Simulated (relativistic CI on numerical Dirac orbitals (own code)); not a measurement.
**Forbidden lines of Hs99+**

Method of calculation: Dirac-Coulomb-Breit CI, orbitals from a KLI potential per configuration, QED by a radiative potential, unscaled Slater integrals (own radial code, finite nucleus).

Configuration list (outside the closed core 1s2): 2s2 2p5, 2s 2p6, 2s2 2p4 3s, 2s2 2p4 3p, 2s2 2p4 3d, 2p6 3s, 2p6 3p, 2s 2p5 3s, 2p6 3d, 2s 2p5 3p, 2s2 2p4 4s, 2s2 2p4 4p, 2s 2p5 3d, 2s2 2p4 4d, 2s2 2p3 3s2, 2s2 2p4 4f, 2s2 2p3 3s 3p, 2s2 2p4 5s, 2s2 2p3 3s 3d, 2s2 2p4 5p, 2s2 2p3 3p2, 2s2 2p4 5d, 2s2 2p4 5f, 2s2 2p4 5g, 2s2 2p3 3p 3d, 2s2 2p3 3d2, 2s 2p4 3s2, 2s 2p5 4s, 2s 2p5 4p, 2s 2p4 3s 3p, 2s 2p5 4d, 2s 2p5 4f, 2s 2p4 3s 3d, 2s 2p4 3p2, 2s 2p4 3p 3d, 2s 2p5 5s. Levels of other configurations are missing.

```
λ vac (nm)                   Lower                      Upper  Type   A (s⁻¹)        gf  Branching (%)
   0.04006     2s2 2p5 2P°_3/2 [1]    2s 2p5 3d 2F°_7/2 [153]    E2  3.93e+13  7.57e-03            2.6
   0.04008     2s2 2p5 2P°_3/2 [1]   2s2 2p4 5f 2F°_7/2 [145]    E2  1.19e+14  2.29e-02           15.1
   0.04009     2s2 2p5 2P°_3/2 [1]   2s2 2p4 5f 2D°_5/2 [144]    E2  9.87e+13  1.43e-02           17.6
   0.04014     2s2 2p5 2P°_3/2 [1]   2s2 2p4 5f 4D°_1/2 [142]    E2  5.45e+13  2.63e-03            2.5
   0.04022     2s2 2p5 2P°_3/2 [1]    2s 2p5 3d 2D°_3/2 [130]    E2  1.72e+14  1.67e-02            3.5
   0.04023     2s2 2p5 2P°_3/2 [1]   2s2 2p4 5p 2P°_3/2 [129]    E2  1.43e+13  1.39e-03            5.2
   0.04025     2s2 2p5 2P°_3/2 [1]    2s 2p5 3d 4D°_7/2 [128]    E2  7.73e+13  1.50e-02           12.6
   0.04025     2s2 2p5 2P°_3/2 [1]    2s 2p5 3d 2D°_5/2 [127]    E2  1.09e+14  1.59e-02           15.9
   0.04072     2s2 2p5 2P°_3/2 [1]    2s 2p5 3d 2D°_3/2 [117]    E2  7.76e+13  7.72e-03            4.4
   0.04074     2s2 2p5 2P°_3/2 [1]    2s 2p5 3d 2P°_1/2 [116]    E2  1.17e+14  5.82e-03            5.0
   0.04074     2s2 2p5 2P°_3/2 [1]    2s 2p5 3d 2F°_5/2 [115]    E2  5.26e+13  7.85e-03            3.4
   0.04093     2s2 2p5 2P°_3/2 [1]    2s 2p5 3d 4D°_5/2 [114]    E2  5.33e+13  8.04e-03            7.5
   0.04095     2s2 2p5 2P°_3/2 [1]    2s 2p5 3d 2F°_7/2 [111]    E2  1.10e+14  2.21e-02           14.2
   0.04228     2s2 2p5 2P°_3/2 [1]    2s2 2p4 3p 2D°_5/2 [81]    E2  9.77e+12  1.57e-03            8.2
   0.04232     2s2 2p5 2P°_3/2 [1]    2s2 2p4 3p 2F°_7/2 [79]    E2  1.30e+13  2.79e-03           11.9
   0.04232     2s2 2p5 2P°_3/2 [1]    2s2 2p4 3p 2D°_3/2 [78]    E2  1.23e+13  1.32e-03           11.0
   0.04450     2s2 2p5 2P°_3/2 [1]    2s2 2p4 4f 2D°_5/2 [73]    E2  6.59e+13  1.17e-02            4.5
   0.04450     2s2 2p5 2P°_3/2 [1]    2s2 2p4 4f 2D°_3/2 [72]    E2  4.51e+13  5.35e-03            3.2
   0.04450     2s2 2p5 2P°_3/2 [1]    2s2 2p4 4f 2F°_7/2 [71]    E2  6.34e+13  1.51e-02            4.4
   0.06099     2s2 2p5 2P°_3/2 [1]    2s2 2p4 3p 2P°_3/2 [13]    E2  1.68e+13  3.74e-03           14.3
   0.06100     2s2 2p5 2P°_1/2 [2]    2s2 2p4 3p 2D°_5/2 [81]    E2  1.02e+13  3.43e-03            8.6
   0.06102     2s2 2p5 2P°_1/2 [2]    2s2 2p4 3p 4S°_3/2 [80]    E2  9.54e+12  2.13e-03            8.4
   0.06125     2s2 2p5 2P°_3/2 [1]    2s2 2p4 3p 2D°_5/2 [11]    E2  5.27e+12  1.78e-03            5.4
   0.06125     2s2 2p5 2P°_3/2 [1]    2s2 2p4 3p 4D°_7/2 [10]    E2  5.17e+12  2.33e-03            5.2
   0.06943  2s2 2p4 3p 2D°_5/2 [7]  2s2 2p3 3p2 2P°_3/2 [179]    E2  2.35e+13  6.80e-03           34.5
   0.07004     2s2 2p5 2P°_1/2 [2]    2s2 2p4 3p 2F°_5/2 [38]    E2  8.70e+12  3.84e-03           71.0
   0.07021     2s2 2p5 2P°_3/2 [1]     2s2 2p4 3p 2D°_5/2 [7]    E2  1.51e+13  6.69e-03           96.3
   0.11851  2s2 2p4 3d 2F_7/2 [15]   2s2 2p4 5g 2H_11/2 [148]    E2  1.02e+13  2.59e-02            2.3
   0.12410  2s2 2p4 3d 4F_9/2 [20]   2s2 2p4 5g 4H_13/2 [154]    E2  1.10e+13  3.56e-02            2.5
   0.12412  2s2 2p4 3d 2F_7/2 [21]   2s2 2p4 5g 2H_11/2 [156]    E2  8.84e+12  2.45e-02            2.0
```

Terms are leading LS components. Brackets give the number of a level in order of energy, since labels repeat. The list gives strong lines, with weight on those to low levels, among the lowest 191 of 1520 levels, so that lines to higher ones, which can be the strongest, are missing. Levels whose partners in the same complex of configurations lie outside the list can be far off, and so can their lines. Rates are taken at the computed energies, electric ones in the length gauge.

At this charge energies of transitions that change n are usually good to better than 1 %, and those within a shell (Δn = 0) to a few per cent.

LS names give the leading component of a level, which can be under half, so a name can repeat, a term be missing and a line seem to break the LS rules.

Run time: the run behind this took 2.1 s of wall time on one thread (processor not recorded).
